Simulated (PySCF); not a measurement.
Species: p-anisaldehyde, C8H8O2.
Bonds: C1–O2, O2–C3, C3–C4 (aromatic), C4–C5 (aromatic), C5–C6 (aromatic), C6–C7, C7–O8 (double), C6–C9 (aromatic), C9–C10 (aromatic), C3–C10 (aromatic). Hydrogens: H11, H12, H13 on C1; H14 on C4; H15 on C5; H16 on C7; H17 on C9; H18 on C10.

The same species was optimised twice, with GFN2-xTB and with PBE0-D3(BJ)/def2-SVP (PySCF), and the same property calculations (PySCF, gas phase) were run on both structures.

```
     coordinate  GFN2-xTB  PBE0-D3(BJ)/def2-SVP  change
      C6–C7 (Å)     1.461                 1.472  +0.011
      O2–C3 (Å)     1.352                 1.341  -0.011
     C9–C10 (Å)     1.374                 1.384  +0.010
      C3–C4 (Å)     1.395                 1.405  +0.010
      C4–C5 (Å)     1.379                 1.388  +0.009
      C1–O2 (Å)     1.409                 1.403  -0.006
      C6–C9 (Å)     1.398                 1.402  +0.004
      C5–C6 (Å)     1.395                 1.399  +0.004
     C3–C10 (Å)     1.401                 1.405  +0.004
      C7=O8 (Å)     1.207                 1.207   0.000
   O2–C3–C4 (°)     124.9                 124.0    -0.9
  C3–C10–C9 (°)     120.5                 119.8    -0.7
  C4–C3–C10 (°)     119.4                 120.0    +0.6
   C6–C7–O8 (°)     125.5                 124.9    -0.6
   C7–C6–C9 (°)     121.2                 120.8    -0.4
  C6–C9–C10 (°)     120.4                 120.8    +0.4
  O2–C3–C10 (°)     115.8                 116.1    +0.3
   C1–O2–C3 (°)     118.9                 119.2    +0.3
C1–O2–C3–C4 (°)         0                    -1      -1
C5–C6–C7–O8 (°)         0                     0       0
```

Rotational constants: A = 4207, B = 722.1, C = 618.7 MHz (GFN2-xTB) against A = 4163, B = 721.0, C = 617.0 MHz (PBE0-D3(BJ)/def2-SVP). Point groups within 0.08 Å: Cs and Cs.

On the GFN2-xTB structure: HOMO (eV) -6.92 [PBE0/pcSseg-1]; LUMO (eV) -1.57 [PBE0/pcSseg-1]; dipole (D) 4.10 [PBE0/pcSseg-1]; GIAO shielding of C1 (ppm) 130.7 [PBE0/pcSseg-1]; GIAO shielding of O2 (ppm) 216.5 [PBE0/pcSseg-1]; GIAO shielding of C3 (ppm) 15.5 [PBE0/pcSseg-1]; GIAO shielding of C4/C10 (mean) (ppm) 68.7 [PBE0/pcSseg-1]; GIAO shielding of C5/C9 (mean) (ppm) 48.3 [PBE0/pcSseg-1]; GIAO shielding of C6 (ppm) 53.0 [PBE0/pcSseg-1]; GIAO shielding of C7 (ppm) -6.7 [PBE0/pcSseg-1]; GIAO shielding of O8 (ppm) -306.2 [PBE0/pcSseg-1].

Q: What do these properties become on the PBE0-D3(BJ)/def2-SVP structure?

A: 
```tsv
property	level	on GFN2-xTB	on PBE0-D3(BJ)/def2-SVP	change
HOMO (eV)	PBE0/pcSseg-1	-6.92	-6.90	+0.02
LUMO (eV)	PBE0/pcSseg-1	-1.57	-1.56	+0.01
dipole (D)	PBE0/pcSseg-1	4.10	4.08	-0.02
energy, GFN2-xTB geometry as zero (kcal/mol)	PBE0/pcSseg-1	0.0	-0.1	-0.1
GIAO shielding of C1 (ppm)	PBE0/pcSseg-1	130.7	130.0	-0.7
GIAO shielding of O2 (ppm)	PBE0/pcSseg-1	216.5	217.0	+0.5
GIAO shielding of C3 (ppm)	PBE0/pcSseg-1	15.5	15.5	0.0
GIAO shielding of C4/C10 (mean) (ppm)	PBE0/pcSseg-1	68.7	67.2	-1.5
GIAO shielding of C5/C9 (mean) (ppm)	PBE0/pcSseg-1	48.3	46.3	-2.0
GIAO shielding of C6 (ppm)	PBE0/pcSseg-1	53.0	51.5	-1.5
GIAO shielding of C7 (ppm)	PBE0/pcSseg-1	-6.7	-7.1	-0.4
GIAO shielding of O8 (ppm)	PBE0/pcSseg-1	-306.2	-307.0	-0.8
```

The heavy atoms differ by 0.010 Å rms after alignment. Among bonds between heavy atoms O2–C3, C3–C4, C6–C7 and C9–C10 change most and about equally (-0.011 to +0.011 Å). Changes are differences of the printed values. Neither structure is proved a minimum here.

The values belong to the conformer `[CH3:1][O:2][c:3]1[cH:4][cH:5][c:6]([CH:7]=[O:8])[cH:9][cH:10]1`: C1–O2–C3–C4 -1°, C5–C6–C7–O8 0°.

Wall time of the runs with 18 atoms in the input: PBE0/pcSseg-1 NMR shielding (2 runs), 30 to 53 s each; PBE0-D3(BJ)/def2-SVP geometry optimisation, 85 s. They ran on one thread (processor not recorded). The times give a sense of scale, and aren't a controlled comparison.
